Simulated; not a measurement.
Reaction (ligand exchange at a B–O bond): `OB1BC1` + H–F → `FB1BC1` + H₂O

Calculated with an electronic-structure code (gas phase, PBE0-D4/def2-TZVP geometries, no zero-point term in ΔE). CBS: MP2 limit from def2 TZ/QZ plus the TZ coupled-cluster correction, frozen cores. This one scheme is used for every species. Functionals use def2-TZVPP. B3LYP here is the variant with VWN-RPA as its local correlation; programs differ in this. HSE06 is defined as in plane-wave codes. Each species was taken in one conformer, which may not be the lowest.

| level | ΔE (kJ/mol) | difference from CCSD(T)/CBS |
| --- | --- | --- |
| LDA (SPW92) | -5.1 | 2.1 |
| PBE-D4 | -7.3 | -0.1 |
| revPBE-D4 | -5.9 | 1.3 |
| r2SCAN-D4 | -10.0 | -2.8 |
| B97M-V | -11.4 | -4.2 |
| PBE0-D4 | -4.9 | 2.3 |
| B3LYP-D4 | -7.4 | -0.2 |
| r2SCANh-D4 | -8.9 | -1.7 |
| r2SCAN0-D4 | -7.3 | -0.1 |
| HSE06-D4 | -4.9 | 2.3 |
| BHLYP-D4 | -5.6 | 1.6 |
| CAM-B3LYP-D4 | -7.0 | 0.2 |
| ωB97X-V | -6.2 | 1.0 |
| ωB97M-V | -8.0 | -0.8 |
| B2PLYP | -8.4 | -1.2 |
| PBE-QIDH | -4.6 | 2.6 |
| PBE | -8.7 | -1.5 |
| BLYP | -12.3 | -5.1 |
| r2SCAN | -10.4 | -3.2 |
| PBE0 | -6.1 | 1.1 |
| r2SCANh | -9.3 | -2.1 |
| r2SCAN0 | -7.8 | -0.6 |
| HSE06 | -6.0 | 1.2 |
| BHLYP | -7.3 | -0.1 |
| CAM-B3LYP | -8.3 | -1.1 |
| LC-ωPBE | -4.8 | 2.4 |
| RPA@PBE/def2-TZVPP | -6.5 | 0.7 |
| HF/def2-SVP | 1.5 | 8.7 |
| MP2/def2-SVP | -2.1 | 5.1 |
| CCSD/def2-SVP | -0.7 | 6.5 |
| CCSD(T)/def2-SVP | -1.6 | 5.6 |
| HF/def2-TZVPP | -5.8 | 1.4 |
| CCSD/def2-TZVPP | -5.4 | 1.8 |
| CCSD(T)/def2-TZVPP | -6.0 | 1.2 |
| HF/def2-QZVPP | -6.6 | 0.6 |
| MP2/def2-QZVPP | -6.7 | 0.5 |
| SCS-MP2/def2-QZVPP | -7.2 | 0.0 |
| HF/CBS(def2) | -6.7 | 0.5 |
| MP2/CBS(def2) | -6.9 | 0.3 |
| CCSD/CBS(def2) | -6.5 | 0.7 |
| CCSD(T)/CBS | -7.2 | 0 |

(1) What do rigid-rotor, harmonic-oscillator terms from PBE0-D4/def2-TZVP frequencies (298.15 K, 1 bar) make of the CCSD(T)/CBS value? (Estimate.)

Largest T1 diagnostic among the species: 0.013.

Answers

(1) The program gave: ΔZPE = -1.8 kJ/mol, ΔH = -7.4 kJ/mol, ΔS = 24 J/(mol·K), ΔG = -14.6 kJ/mol.

From BLYP to BHLYP (50 % exact exchange), in def2-TZVPP and without D4, ΔE moves by +5.0 kJ/mol. At CCSD(T), def2-SVP lies +5.6 kJ/mol from the extrapolated value and def2-TZVPP +1.2 kJ/mol.

CCSD(T)/CBS has its own doubt, a few kJ/mol and more with outer-core shells, so smaller differences from it don't rank the levels.

Wall times of runs on species here (2 to 8 atoms): CCSD(T)/def2-SVP single point (4 runs), 0.15 to 1.4 s each; PBE-D4/def2-TZVPP single point (4 runs), 0.2 to 1.8 s each; B3LYP-D4/def2-TZVPP single point (4 runs), 0.25 to 2.3 s each; r2SCAN-D4/def2-TZVPP single point (4 runs), 0.45 to 3 s each; wB97M-V/def2-TZVPP single point (4 runs), 0.55 to 7 s each; PBE0-D4/def2-TZVP vibrational analysis (4 runs), 0.8 to 60 s each. They ran on 2 threads of Arm Neoverse V1 or Arm Neoverse V2 (where recorded). Some hosts were shared with other jobs. The program was a development build.
